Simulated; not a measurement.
Values are calculated unless marked as measured or tabulated.
Species: Cu. Configuration: [Ar] 3d10 4s1.

Level of theory: Dirac Kohn-Sham, LDA (Slater exchange, VWN5 correlation), spin-unpolarised, spherical densities, finite nucleus; Fermi nuclear charge, rms radius 3.8823 fm (a radial shooting solver on a logarithmic mesh with Libxc functionals).

Energy parts (hartree):
part                       energy
total                 -1652.32051
kinetic                1680.23067
electron-nucleus      -3985.56035
Hartree                 717.97460
exchange-correlation    -64.96545

Orbitals (lengths in bohr, moments of r in powers of bohr; <r^-3> diverges for s and p1/2; r(max) is where P^2 peaks; r(90%) holds 90 % of the orbital's charge):
| orbital | occ. | eigenvalue (hartree) | r(max) | <r^-3> | <r^2> | r(90%) |
|---|---|---|---|---|---|---|
| 1s1/2 | 2 | -324.5339 | 0.03416 | - | 0.003667 | 0.0933 |
| 2s1/2 | 2 | -38.95516 | 0.1970 | - | 0.06547 | 0.365 |
| 2p1/2 | 2 | -34.16995 | 0.1563 | - | 0.05134 | 0.335 |
| 2p3/2 | 4 | -33.41845 | 0.1591 | 684.0 | 0.05289 | 0.340 |
| 3s1/2 | 2 | -4.19390 | 0.6140 | - | 0.5890 | 1.07 |
| 3p1/2 | 2 | -2.71068 | 0.6138 | - | 0.6541 | 1.15 |
| 3p3/2 | 4 | -2.61534 | 0.6220 | 87.33 | 0.6737 | 1.17 |
| 3d3/2 | 4 | -0.20181 | 0.5978 | 7.687 | 1.544 | 1.89 |
| 3d5/2 | 6 | -0.19184 | 0.6010 | 7.467 | 1.589 | 1.92 |
| 4s1/2 | 1 | -0.17850 | 2.256 | - | 9.887 | 4.51 |

The highest occupied level is 4s1/2 at -4.857 eV. The electron density at the nucleus is 2.208e+04 e/bohr^3. For comparison, the ionisation energy in NIST's Atomic Spectra Database is 7.726 eV (measured). In exact Kohn-Sham theory the highest level is minus the ionisation energy, but local and semilocal functionals leave it too shallow, through self-interaction and a potential that decays too fast; potentials with the right tail come closer.

Beside tabulated values, note that spin-unpolarised runs miss the spin-polarisation part of the exchange energy of open shells.

Time and hardware: the run behind this took 0.12 s of wall time on one thread (processor not recorded).
